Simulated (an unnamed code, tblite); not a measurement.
Removing and adding an electron: [RuCp2]+ (C₁₀H₁₀Ru⁺). Total charge 1; doublet. Geometry: r2SCAN-D4/def2-SVP. The unnamed code, gas phase; energy differences of separate SCF runs; the oxidised species is a triplet (the singlet lies 1.53 eV higher at PBE0-D4/def2-TZVP); the reduced species is a singlet (the triplet lies 2.82 eV higher at PBE0-D4/def2-TZVP).

```csv
atom,x (Å),y (Å),z (Å)
Ru1,0.0000,-0.0003,-0.0002
C2,-1.7085,-1.3774,0.4257
C3,-2.1713,-0.0465,0.6488
C4,-1.3756,0.5244,1.6858
C5,-0.4136,-0.4522,2.1114
C6,-0.6211,-1.6373,1.3269
H7,-2.1079,-2.0721,-0.3155
H8,-2.9794,0.4513,0.1112
H9,-1.4734,1.5398,2.0747
H10,0.3179,-0.3314,2.9112
H11,-0.0754,-2.5764,1.4262
C12,2.1615,0.0022,-0.6772
C13,1.7350,1.3362,-0.4008
C14,0.6472,1.6558,-1.2840
C15,0.4034,0.5050,-2.1078
C16,1.3435,-0.5087,-1.7274
H17,2.9612,-0.5356,-0.1663
H18,2.1621,1.9950,0.3574
H19,0.1256,2.6116,-1.3466
H20,-0.3395,0.4296,-2.9027
H21,1.4085,-1.5130,-2.1506
```

In the def2 sets Ru takes a core potential; there is no spin–orbit coupling. The xTB rows come from tblite. HOMO above LUMO, or a gap near zero within one spin, warns that the state may not be the lowest or that an electron is smeared out.

| level | −HOMO (eV) | vertical IE (eV) | −LUMO (eV) | vertical EA (eV) | HOMO–LUMO gap (eV) | IE − EA (eV) | remarks |
| --- | --- | --- | --- | --- | --- | --- | --- |
| GFN2-xTB | – | 17.84 | – | 11.60 | – | 6.23 | – |
| PBE-D4/def2-TZVP | 9.96 | 12.77 | 9.84 | 7.23 | 0.12 | 5.54 | gap within one spin near zero (+1 doublet) |
| PBE0-D4/def2-TZVP | 11.44 | 12.74 | 8.29 | 7.05 | 3.14 | 5.69 | – |

**Question.** Estimate the rows for GFN1-xTB, r2SCAN-D4/def2-TZVP.

**Answer.** 
| level | −HOMO (eV) | vertical IE (eV) | −LUMO (eV) | vertical EA (eV) | HOMO–LUMO gap (eV) | IE − EA (eV) |
| --- | --- | --- | --- | --- | --- | --- |
| GFN1-xTB | – | 18.65 | – | 12.78 | – | 5.87 |
| r2SCAN-D4/def2-TZVP | 10.09 | 12.58 | 9.40 | 7.04 | 0.68 | 5.53 |

   HOMO and LUMO are the levels of the spin that leaves or enters (xTB has no such levels and no spin-polarisation term). Other spin states of the ions may lie lower, which would lower the ionisation energy or raise the affinity. Raw xTB energy differences between charge states are shifted by several eV; the methods need an empirical correction for them.

Wall times with 21 atoms in the input: PBE-D4/def2-TZVP single point in the unnamed code (3 runs), 7.5 to 35 s each on 4 threads; r2SCAN-D4/def2-TZVP single point in the unnamed code (3 runs), 12 to 63 s each on 4 threads; PBE0-D4/def2-TZVP single point in the unnamed code (3 runs), 13 s to 2.9 min each on 4 threads. They ran on Intel Xeon at 2.6 GHz. Each time covers all that its run computed. The hosts were shared with other jobs. The unnamed code was a development build.
